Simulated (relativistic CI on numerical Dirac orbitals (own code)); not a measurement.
Calculated levels, Rn XVI

Calculated at this level of theory: Dirac-Coulomb-Breit CI, KLI orbitals optimised for each configuration, model QED (radiative potential, 1s self-energy scaled to tabulated hydrogen-like ionisation energies), unscaled Slater integrals (own radial code, finite nucleus).

Configuration list (outside the closed core [Kr] 4d10): 4f¹⁴5s²5p⁶5d³, 4f¹⁴5s²5p⁶5d²5f, 4f¹⁴5s²5p⁵5d⁴, 4f¹⁴5s²5p⁶5d²6s, 4f¹⁴5s²5p⁶5d²6p, 4f¹⁴5s²5p⁶5d²5g, 4f¹⁴5s5p⁶5d⁴, 4f¹⁴5s²5p⁵5d³5f, 4f¹⁴5s²5p⁶5d5f6s, 4f¹⁴5s²5p⁶5d6s6p, 4f¹⁴5s²5p⁶5d²6d, 4f¹⁴5s²5p⁵5d³5g, 4f¹⁴5s5p⁶5d³5f, 4f¹⁴5s²5p⁵5d³6s, 4f¹⁴5s²5p⁶5d²7s, 4f¹⁴5s²5p⁶5d²6f, 4f¹⁴5s²5p⁶5d²7p, 4f¹⁴5s²5p⁶5d5f5g, 4f¹⁴5s²5p⁶5d5g6p, 4f¹⁴5s²5p⁶5d²7d, 4f¹³5s²5p⁶5d⁴, 4f¹⁴5s²5p⁶5d²8s, 4f¹⁴5s²5p⁶5d²8p, 4f¹⁴5s²5p⁶5d5f², 4f¹⁴5s²5p⁶5f³, 4f¹⁴5s²5p⁶5f²6s, 4f¹⁴5s²5p⁶5f²6p, 4f¹⁴5s²5p⁶5f²5g, 4f¹⁴5s²5p⁶5d6s², 4f¹⁴5s²5p⁶5f6s², 4f¹⁴5s²5p⁶6s²6p, 4f¹⁴5s²5p⁶5g6s², 4f¹⁴5s²5p⁶5d5f6p, 4f¹⁴5s²5p⁶5f6s6p, 4f¹⁴5s²5p⁶5f6p², 4f¹⁴5s²5p⁶5f5g6p, 4f¹⁴5s²5p⁶5d6p², 4f¹⁴5s²5p⁶6s6p², 4f¹⁴5s²5p⁶6p³, 4f¹⁴5s²5p⁶5g6p², 4f¹⁴5s²5p⁶5d5g², 4f¹⁴5s²5p⁶5f5g², 4f¹⁴5s²5p⁶5g²6s, 4f¹⁴5s²5p⁶5g²6p, 4f¹⁴5s²5p⁶5g³, 4f¹⁴5p⁶5d⁵, 4f¹⁴5p⁵5d⁶, 4f¹⁴5s²5p⁶5d5g6s, 4f¹⁴5s²5p⁶5f5g6s, 4f¹⁴5s²5p⁶5g6s6p, 4f¹⁴5s5p⁶5d²6s², 4f¹⁴5s5p⁶5d5f6s², 4f¹⁴5s5p⁶5d6s²6p, 4f¹⁴5s5p⁶5d5g6s². Double excitations out of closed p, d and f shells are left out; levels of such configurations are missing from the list, as are those of other unlisted configurations, and high levels can miss mixing partners. These lack a partner that the ground configuration has and come out too high: 4f¹⁴5s²5p⁵5d³5f, 4f¹⁴5s²5p⁶5d²6d, 4f¹⁴5s²5p⁵5d³5g, 4f¹⁴5s5p⁶5d³5f, 4f¹⁴5s²5p⁵5d³6s.

The lowest level is 4f¹⁴5s²5p⁶5d³ ⁴F3/2, with 60 % of that term; Hund's rules for 4f¹⁴5s²5p⁶5d³ give ⁴F with J = 3/2, in agreement.

```tsv
No.	Configuration	Term	J	E (cm⁻¹)	%	Landé g
1	4f¹⁴5s²5p⁶5d³	⁴F	3/2	0	60	0.623
2	4f¹⁴5s²5p⁶5d³	⁴F	5/2	34397	87	1.048
3	4f¹⁴5s²5p⁶5d³	⁴P	3/2	45662	42	1.266
4	4f¹⁴5s²5p⁶5d³	⁴F	7/2	48419	51	1.093
5	4f¹⁴5s²5p⁶5d³	²G	9/2	51390	42	1.080
6	4f¹⁴5s²5p⁶5d³	⁴P	1/2	52741	63	1.942
7	4f¹⁴5s²5p⁶5d³	⁴P	5/2	79750	66	1.425
8	4f¹⁴5s²5p⁶5d³	²G	7/2	84950	49	1.062
9	4f¹⁴5s²5p⁶5d³	⁴F	9/2	90067	53	1.138
10	4f¹⁴5s²5p⁶5d³	²D	3/2	98016	41	1.153
11	4f¹⁴5s²5p⁶5d³	²P	1/2	102059	63	1.392
12	4f¹⁴5s²5p⁶5d³	²H	11/2	105493	99	1.090
13	4f¹⁴5s²5p⁶5d³	²D	5/2	108727	61	1.157
14	4f¹⁴5s²5p⁶5d³	²F	5/2	115441	47	1.091
15	4f¹⁴5s²5p⁶5d³	²F	7/2	119692	85	1.112
16	4f¹⁴5s²5p⁶5d³	²G	9/2	138934	55	1.132
17	4f¹⁴5s²5p⁶5d³	²P	3/2	141624	44	1.099
18	4f¹⁴5s²5p⁶5d³	²D	3/2	166476	80	0.919
19	4f¹⁴5s²5p⁶5d³	²D	5/2	180012	69	1.161
20	5d²(3F)6s	⁴F	3/2	609523	82	0.478
21	5d²(3F)6s	⁴F	5/2	614592	48	1.022
22	5p⁵5d⁴(3P)	⁴P°	3/2	636105	21	1.629
23	5d²(3P)6s	⁴P	1/2	642498	65	2.245
24	5d²(3F)6s	⁴F	7/2	654223	87	1.224
25	5p⁵5d⁴(5D)	⁶D°	5/2	655933	43	1.570
26	5d²(3F)6s	⁴F	5/2	658760	49	0.986
27	5p⁵5d⁴(5D)	⁶D°	7/2	665055	46	1.464
28	5p⁵5d⁴(5D)	⁶D°	9/2	670727	34	1.373
29	5d²(3P)6s	⁴P	5/2	670956	49	1.314
30	5d²(3P)6s	⁴P	3/2	670959	76	1.496
31	5p⁵5d⁴(5D)	⁶D°	1/2	672385	36	2.155
32	5d²(3F)6s	⁴F	9/2	673111	56	1.235
33	5d²(3P)6s	²P	3/2	678129	45	1.171
34	5d²(1G)6s	²G	7/2	679868	58	0.995
35	5p⁵5d⁴(3P)	²D°	3/2	680238	26	1.204
36	5d²(3P)6s	²P	1/2	682921	76	1.125
37	5p⁵5d⁴(3F)	⁴G°	11/2	687154	38	1.259
38	5p⁵5d⁴(1G)	²G°	7/2	688515	23	1.067
39	5p⁵5d⁴(3F)	⁴D°	3/2	694583	24	1.560
40	5p⁵5d⁴(5D)	⁴F°	5/2	696697	34	1.050
41	5p⁵5d⁴(3F)	⁴D°	5/2	702830	30	1.287
42	5p⁵5d⁴(3H)	⁴H°	9/2	704667	23	1.183
43	5p⁵5d⁴(3F)	⁴F°	7/2	709206	25	1.216
44	5p⁵5d⁴(3H)	⁴G°	5/2	711319	37	0.869
45	5p⁵5d⁴(3G)	⁴F°	3/2	711931	21	1.458
46	5d²(1G)6s	²G	9/2	712131	56	1.208
47	5p⁵5d⁴(5D)	⁴F°	9/2	713661	29	1.253
48	5p⁵5d⁴(5D)	⁴F°	7/2	714359	32	1.304
49	5p⁵5d⁴(3F)	⁴D°	1/2	714447	44	1.068
50	5p⁵5d⁴(3H)	⁴H°	11/2	717462	32	1.189
51	5d²(3F)6s	²F	7/2	718829	49	1.048
52	5d²(1D)6s	²D	5/2	720956	50	1.359
53	5p⁵5d⁴(3D)	⁴D°	7/2	722478	37	1.173
54	5p⁵5d⁴(3D)	⁴D°	5/2	725239	37	1.292
55	5p⁵5d⁴(3D)	⁴P°	3/2	726493	31	1.357
56	5p⁵5d⁴(3G)	⁴H°	13/2	727324	51	1.167
57	5d²(3P)6s	²P	3/2	727532	52	1.117
58	5p⁵5d⁴(3H)	⁴H°	9/2	728447	23	1.142
59	5p⁵5d⁴(3F)	⁴F°	5/2	728709	28	1.126
60	5p⁵5d⁴(3F)	⁴G°	11/2	730326	31	1.210
61	5p⁵5d⁴(3H)	⁴G°	7/2	730682	32	1.037
62	5p⁵5d⁴(3F)	⁴D°	1/2	733567	21	1.063
63	5p⁵5d⁴(3G)	⁴F°	3/2	733887	22	0.841
64	5p⁵5d⁴(3D)	⁴P°	5/2	734646	27	1.258
65	5p⁵5d⁴(1G)	²G°	9/2	735604	32	1.077
66	5p⁵5d⁴(3H)	⁴I°	15/2	736322	64	1.151
67	5p⁵5d⁴(3P)	⁴D°	7/2	740221	30	1.171
68	5p⁵5d⁴(1G)	²H°	11/2	742154	40	1.083
69	5p⁵5d⁴(3G)	⁴G°	9/2	745065	26	1.177
70	5p⁵5d⁴(1G)	²F°	5/2	746668	41	0.973
```

Energies count from the lowest computed level; ° marks odd parity. Percentages are summed over parent terms; the parents shown are those of the largest component, closed shells are left out there.

The mean weight of the leading LS term, summed over parents, in these 70 levels is 46 %, and that of the leading jj configuration (from the same eigenvectors) 81 %, so jj coupling describes them better and the LS labels are nominal.

At this charge energies of transitions that change n are usually good to better than 1 %, and those within a shell (Δn = 0) to a few per cent. Terms inside the open d or f shell come out 10 to 20 % too wide with unscaled integrals. Levels and lines within the n = 5 or 6 shells can be off by up to 10 % or somewhat more, and those that change n by about 2 %, since core polarisation is missing.

LS names give the leading component of a level, which can be under half, so a name can repeat, a term be missing and a line seem to break the LS rules.

Time and hardware: the run behind this took 13 s of wall time on one thread of AMD EPYC 7R43 (Zen 3). The host was shared with other jobs, which can slow a run.
